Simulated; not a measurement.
silver atom (Ag), doublet (core potentials on Ag).

Here is a job for the program.
Input:
```yaml
crystal:
  periodic: [false, false, false]
  atoms:
    - {symbol: Ag, position_ang: [0.00000000, 0.00000000, 0.00000000]}
basis:
  gaussian:
    orbitals: def2-SVP
hamiltonian:
  xc: cam_b3lyp
magnetization: {spin_polarized: true, initial_magnetization: 1}
```

Problem. Predict the total energy from CAM-B3LYP/def2-SVP.

Solution. -146.9008 Eh

Problem. What <S^2> does CAM-B3LYP/def2-SVP give?

Solution. 0.750

Problem. What number of basis functions does CAM-B3LYP/def2-SVP give?

Solution. 31
